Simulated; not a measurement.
The gradient vanishes at this geometry of CH2Si.

```xyz
4

C     -0.1240     0.0111     0.0024
Si     1.5847    -0.1416    -0.0308
H     -0.8123    -0.8439    -0.0197
H     -0.6485     0.9744     0.0482
```
Charge 0, spin multiplicity 1.

**Question.** Minimum or saddle, according to PBE-D3(BJ)/def2-TZVP, restricted?

**Answer.** Minimum. Vibrational wavenumbers (cm⁻¹): 283, 667, 931, 1282, 3026, 3098. The finite-difference Hessian keeps the D3 coordination weights fixed.
